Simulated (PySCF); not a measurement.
Run record: EPR job, `C1(Cl)[CH]CC(Br)=CC=1` [radical].

Method: UKS B3LYP, def2-TZVP with a decontracted core on Br, pcH-1 on C Cl H, non-relativistic, mean-field spin-orbit, GIAO (PySCF 2.14.0). Geometry: GFN2-xTB. The command runs a driver script over a list of jobs; the input below is this job's line of settings and its coordinates in Å.

Command:
```bash
OMP_NUM_THREADS=1 python probes_run.py task.json out
```

Input:
```
{"job": {"kind": "epr", "basis": "pcH-1"}, "charge": 0, "multiplicity": 2}
Cl    -2.842180    -0.243365     1.447074
C     -1.307896    -0.071197     0.662209
C     -0.875314     1.229011     0.339191
C      0.358366     1.395817    -0.294845
C      1.134974     0.320948    -0.598755
Br     2.805429     0.558282    -1.459593
C      0.753220    -1.084621    -0.292552
C     -0.573769    -1.175010     0.383505
H     -1.488556     2.079868     0.578343
H      0.693893     2.391392    -0.544076
H      0.740475    -1.683195    -1.217618
H      1.524269    -1.557688     0.336585
H     -0.927298    -2.159755     0.642803
```

Output:
```
UKS, coarse grid
  cycle   1  E = -3265.94325059  |g| = 1.59e+00
  cycle   2  E = -3265.92504666  |g| = 6.42e-01
  cycle   3  E = -3265.93515712  |g| = 4.40e-01
  cycle   4  E = -3266.00479663  |g| = 1.29e-01
  cycle   5  E = -3266.01235580  |g| = 3.30e-02
  cycle   6  E = -3266.01290743  |g| = 1.26e-02
  cycle   7  E = -3266.01304174  |g| = 4.95e-03
  cycle   8  E = -3266.01307544  |g| = 3.41e-03
  cycle   9  E = -3266.01308851  |g| = 1.69e-03
  cycle  10  E = -3266.01309234  |g| = 6.09e-04
UKS, final grid
  cycle   1  E = -3266.01306582  |g| = 4.49e-04
  cycle   2  E = -3266.01306568  |g| = 6.90e-04
  cycle   3  E = -3266.01306592  |g| = 9.00e-05
  cycle   4  E = -3266.01306593  |g| = 4.18e-05
  cycle   5  E = -3266.01306593  |g| = 1.57e-05
E = -3266.01306593 Eh   <S^2> = 0.7871 (exact 0.7500)
g shifts (ppm)      1          2          3
  rmc          -147       -147       -147
  gc             -4         28         26
  oz_so       -1939       6201       8775
  total       -2091       6082       8653
hyperfine (MHz)  atom isotope    a_iso     a_fc   dipolar eigenvalues
    0  35Cl      -1.33      -1.38     -6.07      1.69      4.39
    1   13C     -42.45     -42.38    -24.64     10.92     13.73
    2   13C      47.96      48.27    -43.66    -41.31     84.97
    3   13C     -37.05     -37.09    -24.52     10.57     13.95
    4   13C      51.00      49.73    -37.60    -34.95     72.55
    5  79Br       2.73       6.23    -57.21    -20.43     77.65
    6   13C     -33.33     -33.41     -1.31     -0.27      1.59
    7   13C      36.23      36.10    -32.96    -30.95     63.91
    8    1H     -36.48     -36.43    -21.24     -0.03     21.27
    9    1H      10.54      10.50     -4.01     -1.15      5.15
   10    1H     150.10     150.07     -3.94     -0.44      4.38
   11    1H     149.69     149.66     -3.93     -0.44      4.38
   12    1H     -27.10     -27.13    -15.44     -1.19     16.63
```

rmc, gc and oz_so are the mass-correction, gauge-correction and orbital-Zeeman/spin–orbit parts of the g shift along its three principal axes; a_iso is the isotropic hyperfine coupling and a_fc its Fermi-contact part. The program numbers atoms from 0.

Get g_iso from the total shifts.

Their mean is 4215 ppm; added to g_e = 2.002319 it gives 2.00653.

How far is ⟨S²⟩ from the pure-spin value?

S = 0.5 gives S(S+1) = 0.75; the run has 0.7871, 0.0371 more.

In short: ⟨S²⟩ 0.787; g_iso 2.0065.

Isolated species at its GFN2-xTB geometry, gas phase. Scalar relativity, which matters for contact couplings of copper and heavier atoms, is left out.

Hardware: one thread, Arm Neoverse V1 (aarch64), shared host. Cost: 3.7 min wall (grids of density and orbitals included), 1.4 GiB resident at most.
Labels such as C1 count atoms from 1, the log's own numbers from 0.
